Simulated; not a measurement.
Q: Species: Cf59+. Configuration: [Kr] 4d3 (the NIST ground configuration). All-electron calculation, non-relativistic Kohn-Sham, PBE, spin-polarised, spherical densities, point nucleus; open shells are filled with parallel spins first (spin-orbit coupling, left out, can overturn this in heavy ions); relativity is left out, which matters for an element this heavy. Program: a radial shooting solver on a logarithmic mesh with Libxc functionals. Some entries of the table are withheld. Estimate them.

orbital,occ.,eigenvalue (eV),r(max) (bohr)
1s up,1,-117884.4,0.01024
1s down,1,-117884.2,0.01024
2s up,1,-23448.65,0.05530
2s down,1,-23442.78,0.05530
2p up,3,-22843.58,0.04277
2p down,3,-22839.04,0.04276
3s up,1,-8351.693,0.1477
3s down,1,-8348.239,0.1476
3p up,3,-8064.775,0.1381
3p down,3,-8061.534,0.1381
3d up,5,-7540.197,0.1072
3d down,5,-7535.762,0.1072
4s up,1,-4091.240,(1)
4s down,1,-4079.272,(2)
4p up,3,-3958.235,(3)
4p down,3,-3946.045,(4)
4d up,3,-3722.621,0.2784
4d down,0,-3709.962,0.2784

A: 
(1) 4s up r(max) (bohr): 0.3018
(2) 4s down r(max) (bohr): 0.3019
(3) 4p up r(max) (bohr): 0.2960
(4) 4p down r(max) (bohr): 0.2960

Time and hardware: the run behind this took 0.15 s of wall time on one thread (processor not recorded).
